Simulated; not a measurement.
Reactions of C$_{2}$H$_{9}$BOSi (`CB(C)O[SiH3]`).

Calculated with an electronic-structure code (gas phase, PBE0-D4/def2-TZVP geometries, no zero-point term in ΔE). CCSD(T)/CBS adds triple-zeta CCSD(T) − MP2 to the extrapolated MP2 energy (def2 sets, frozen cores). This one scheme is used for every species. Functionals use def2-TZVPP. B3LYP here is the variant with VWN-RPA as its local correlation; programs differ in this. Open shells (•) are unrestricted, without spin–orbit coupling. For Br outer-core shells are correlated without core-valence functions, which leaves a few kJ/mol of doubt a bond. Scalar relativity is left out up to krypton. One conformer a species, not always the lowest.

```json
{"reaction": "`CB(C)O[SiH3]` + HBr → `[SiH3]Br` + `CB(C)O`", "CCSD(T)/CBS(def2) (kJ/mol)": "?"}
{"reaction": "`CB(C)O[SiH3]` + `BN` → `CB(C)BN` + `O[SiH3]`", "CCSD(T)/CBS(def2) (kJ/mol)": "170"}
{"reaction": "`CB(C)O[SiH3]` + `N=C=O` → `O=C=N[SiH3]` + `CB(C)O`", "CCSD(T)/CBS(def2) (kJ/mol)": "-4"}
{"reaction": "`CB(C)O[SiH3]` + `BC[SiH2]CF` → `BCB(C)C` + `FC[SiH2]O[SiH3]`", "CCSD(T)/CBS(def2) (kJ/mol)": "24"}
{"reaction": "`CB(C)O[SiH3]` → `C[B]O[SiH3]`• + `[CH3]`•", "CCSD(T)/CBS(def2) (kJ/mol)": "446"}
```

Problem. Fill in the missing values. (Estimate.)

Solution. The program gave: `CB(C)O[SiH3]` + HBr → `[SiH3]Br` + `CB(C)O`: -10.2 kJ/mol.

Largest T1 diagnostic: 0.018, for `N=C=O`.

Wall times of runs on species here (2 to 15 atoms): PBE0-D4/def2-TZVPP single point (14 runs), 0.35 to 6 s each; CCSD(T)/def2-TZVPP single point (14 runs), 0.89 s to 15 min each. They ran on 2 to 4 threads of various AMD EPYC and Arm Neoverse processors (where recorded). Some hosts were shared with other jobs. The program was a development build.
